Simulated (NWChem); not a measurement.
C₂H₅AlClN; SMILES of its parts CC#N.[AlH2][Cl]

```xyz
10

Al     1.0618     1.0668    -0.1353
H      1.7374     1.0649    -1.5774
H      1.9492     1.0437     1.1867
Cl    -0.7901     2.1475     0.0143
C     -0.6225    -3.2465    -0.0870
C     -0.0907    -1.9028    -0.0922
N      0.3303    -0.8314    -0.0988
H     -1.7207    -3.2073    -0.0466
H     -0.2471    -3.7919     0.7906
H     -0.3124    -3.7719    -1.0017
```
Atoms are numbered in this order, from 1.

Coordinates come from a PBE0/def2-SVP optimisation.

Give the principal values of the shielding tensors (ppm) of Al1, Cl4, C5, C6, N7 from LDA (Slater exchange, VWN5)/pcSseg-1, GIAO (NWChem), with their diamagnetic and paramagnetic parts as GIAO splits them.


```tsv
atom	σ11	σ22	σ33	isotropic	diamagnetic	paramagnetic
Al1	349.0	415.5	444.9	403.2	796.4	-393.2
Cl4	863.1	998.2	1049.5	970.3	1149.0	-178.8
C5	172.0	172.3	201.0	181.8	251.0	-69.2
C6	-49.8	-47.0	252.5	51.9	264.6	-212.7
N7	-135.3	-132.4	320.5	17.6	332.7	-315.1
```
